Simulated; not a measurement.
Effect of the nuclear size on the mendelevium ion Md+, [Rn] 5f13 7s1. Method: Dirac Kohn-Sham, relativistic LDA (MacDonald-Vosko exchange, VWN5 correlation), spin-unpolarised, spherical densities, finite nucleus; open shells fill j = l - 1/2 first; Fermi nuclear charge, rms radius 5.89 fm; computed with a radial shooting solver on a logarithmic mesh with Libxc functionals. The rms radius is varied about that value; shifts are against it.

| rms radius (fm) | total energy shift (eV) | density at nucleus (e/bohr^3) | 1s1/2 shift (meV) | 2s1/2 shift (meV) | 5p1/2 shift (meV) | 6s1/2 shift (meV) | 6p1/2 shift (meV) | 7s1/2 shift (meV) | 7p1/2 (empty) shift (meV) |
|---|---|---|---|---|---|---|---|---|---|
| 4.7137 | -321 | 1.524e+07 | -120000 | -22300 | -40.4 | -79.8 | -3.96 | -6.65 | 1.03 |
| 5.4443 | -125 | 1.377e+07 | -46400 | -8650 | -15.7 | -30.9 | -1.55 | -2.58 | 0.399 |
| 5.8921 | 0 | 1.302e+07 | 0.000 | 0.000 | 0.000 | 0.000 | 0.000 | 0.000 | 0.000 |
| 6.1101 | 61.7 | 1.269e+07 | 23000 | 4280 | 7.81 | 15.3 | 0.769 | 1.28 | -0.197 |
| 6.8113 | 264 | 1.174e+07 | 98600 | 18300 | 33.6 | 65.6 | 3.32 | 5.46 | -0.844 |

Slopes of the eigenvalues against <r^2> in GHz/fm^2, as finite differences over the two radii next to the reference (eigenvalue slopes, not the field-shift constants of lines): 1s1/2 2180000, 2s1/2 406000, 5p1/2 740, 6s1/2 1450, 6p1/2 72.8, 7s1/2 121, 7p1/2 (empty) -18.7.

Run times: 5 timed runs behind this needed 0.3 to 0.32 s of wall time each (median 0.31 s), on one thread (processor not recorded).
